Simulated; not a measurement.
Fr+, 86 electrons, occupied as [Rn] (the NIST ground configuration).

All-electron calculation, Dirac Kohn-Sham, PBEsol, spin-unpolarised, spherical densities, finite nucleus; Fermi nuclear charge, rms radius 5.6951 fm. Program: a radial shooting solver on a logarithmic mesh with Libxc functionals.

Energy parts (hartree):
total: -24312.0293
kinetic: 28939.4585
electron-nucleus: -62028.4959
Hartree: 9203.4797
exchange-correlation: -426.4716

Orbitals (lengths in bohr, moments of r in powers of bohr):
| orbital | occ. | eigenvalue (hartree) | <r^4> |
|---|---|---|---|
| 1s1/2 | 2 | -3714.353 | 2.630e-07 |
| 2s1/2 | 2 | -679.0493 | 0.00003668 |
| 2p1/2 | 2 | -654.0787 | 0.00002127 |
| 2p3/2 | 4 | -547.2403 | 0.00003696 |
| 3s1/2 | 2 | -167.6097 | 0.001312 |
| 3p1/2 | 2 | -156.1699 | 0.001123 |
| 3p3/2 | 4 | -131.9306 | 0.001682 |
| 3d3/2 | 4 | -113.2546 | 0.001082 |
| 3d5/2 | 6 | -108.2010 | 0.001218 |
| 4s1/2 | 2 | -40.66934 | 0.02761 |
| 4p1/2 | 2 | -35.58989 | 0.02855 |
| 4p3/2 | 4 | -29.45447 | 0.04162 |
| 4d3/2 | 4 | -21.20867 | 0.04561 |
| 4d5/2 | 6 | -20.06680 | 0.05081 |
| 4f5/2 | 6 | -9.28345 | 0.06267 |
| 4f7/2 | 8 | -9.00341 | 0.06621 |
| 5s1/2 | 2 | -8.29758 | 0.5630 |
| 5p1/2 | 2 | -6.42800 | 0.7092 |
| 5p3/2 | 4 | -5.11006 | 1.060 |
| 5d3/2 | 4 | -2.40697 | 2.188 |
| 5d5/2 | 6 | -2.22419 | 2.497 |
| 6s1/2 | 2 | -1.23311 | 17.90 |
| 6p1/2 | 2 | -0.76604 | 34.08 |
| 6p3/2 | 4 | -0.59546 | 57.28 |

The highest occupied level is 6p3/2 at -16.203 eV. The density falls to 0.001 e/bohr^3 at r = 4.21 bohr.

Timing: the run behind this took 0.24 s of wall time on one thread (processor not recorded).
